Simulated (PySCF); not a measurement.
Bh⁹⁰⁺: ionisation energy

Bh⁹⁰⁺ [Ne] 3s2 3p5 [3p1/2^2 3p3/2^3, M_J = 3/2] → Bh⁹¹⁺ [Ne] 3s2 3p4 [3p1/2^2 3p3/2^2, M_J = 2], as a difference of total energies. All numbers are calculated (PySCF 2.14, the two-component X2C-1e Hamiltonian, in an uncontracted even-tempered set (17 s from 42 bohr⁻², ratio 2.4; 15 p from 54 bohr⁻², ratio 2.4; 4 d from 180 bohr⁻², ratio 2.6; 4 f from 280 bohr⁻², ratio 2.6)). Correlated levels: 1s2 frozen; the 44 highest virtual spinors dropped. "Screened" scales the spin-orbit matrix elements by Boettger's factors to mimic the two-electron term; Breit and QED terms are absent.

```tsv
method	ionisation energy (eV)
GHF (spin-free)	14668.4
GMP2 (spin-free)	14670.0
GHF (screened spin-orbit)	14113.3
GMP2 (screened spin-orbit)	14114.8
```

Breit and QED terms and the two-electron picture change are absent.

The spin-free rows relax to the high-spin LS determinant and lack the spin-orbit shift.

The labels give the starting determinants; with spin-orbit coupling the two ends relaxed to ⟨J²⟩ = 3.75, ⟨L²⟩ = 2.28, ⟨S²⟩ = 1.03 and ⟨J²⟩ = 6.00, ⟨L²⟩ = 3.53, ⟨S²⟩ = 1.56.

For comparison: 14100 ± 300 eV (theoretical estimate listed by NIST; NIST Atomic Spectra Database, ionization energies).
